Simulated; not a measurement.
`C[N]([GeH3])C(C)(C)C`, 22 atoms. The species carries charge 0 and has multiplicity 1. Correlated methods include outer-core shells of Ge, which these sets cover unevenly. Scalar relativity is left out up to krypton. Hardware: A = 5 threads of an AMD EPYC 7R13 on a shared host; B = 5 threads of an AMD EPYC 7R13 on a shared host and a share of an NVIDIA H100 80 GB. Correlated methods freeze the cores.

**Question.** Give the basis size and wall time and peak host memory of each of these runs. RKS ωB97M-V/def2-QZVPP energy [B]; RKS ωB97M-V/def2-SVP energy [A]; RKS r2SCANh-D4/def2-TZVPP energy [B]; RKS ωB97M-V/def2-TZVPP energy and forces [B]; RKS PBE-QIDH (frozen core)/def2-TZVPP energy [B]; RKS CAM-B3LYP-D4/def2-TZVPP energy [B]; RKS PBE0-D4/def2-QZVPP energy [B]; RKS PBE0-D4/def2-SVP energy [A]; direct RPA on PBE orbitals/def2-TZVPP energy [B]; RHF-CCSD(T)/def2-SVP energy [B]; RHF-MP2/def2-QZVPP energy [B]; RHF-CCSD(T)/def2-TZVPP energy [B]. (Best estimate.)

**Answer.** The calculation gave: Other jobs shared the machine, so times are rough.

```json
{"level": "RKS PBE0-D4/def2-SVP", "job": "energy [A]", "functions": "191", "wall time": "5 s", "peak host memory (GiB)": "0.86"}
{"level": "RKS ωB97M-V/def2-SVP", "job": "energy [A]", "functions": "191", "wall time": "13 s", "peak host memory (GiB)": "1.1"}
{"level": "RKS PBE0-D4/def2-QZVPP", "job": "energy [B]", "functions": "881", "wall time": "14 s", "peak host memory (GiB)": "1.4"}
{"level": "direct RPA on PBE orbitals/def2-TZVPP", "job": "energy [B]", "functions": "444", "wall time": "15 s", "peak host memory (GiB)": "2.3"}
{"level": "RKS CAM-B3LYP-D4/def2-TZVPP", "job": "energy [B]", "functions": "444", "wall time": "16 s", "peak host memory (GiB)": "0.95"}
{"level": "RKS r2SCANh-D4/def2-TZVPP", "job": "energy [B]", "functions": "444", "wall time": "17 s", "peak host memory (GiB)": "0.95"}
{"level": "RHF-CCSD(T)/def2-SVP", "job": "energy [B]", "functions": "191", "wall time": "17 s", "peak host memory (GiB)": "0.81"}
{"level": "RKS ωB97M-V/def2-QZVPP", "job": "energy [B]", "functions": "881", "wall time": "18 s", "peak host memory (GiB)": "1.6"}
{"level": "RKS PBE-QIDH (frozen core)/def2-TZVPP", "job": "energy [B]", "functions": "444", "wall time": "19 s", "peak host memory (GiB)": "2.3"}
{"level": "RHF-MP2/def2-QZVPP", "job": "energy [B]", "functions": "881", "wall time": "28 s", "peak host memory (GiB)": "1.6"}
{"level": "RKS ωB97M-V/def2-TZVPP", "job": "energy and forces [B]", "functions": "444", "wall time": "44 s", "peak host memory (GiB)": "3.9"}
{"level": "RHF-CCSD(T)/def2-TZVPP", "job": "energy [B]", "functions": "444", "wall time": "70 s", "peak host memory (GiB)": "0.9"}
```
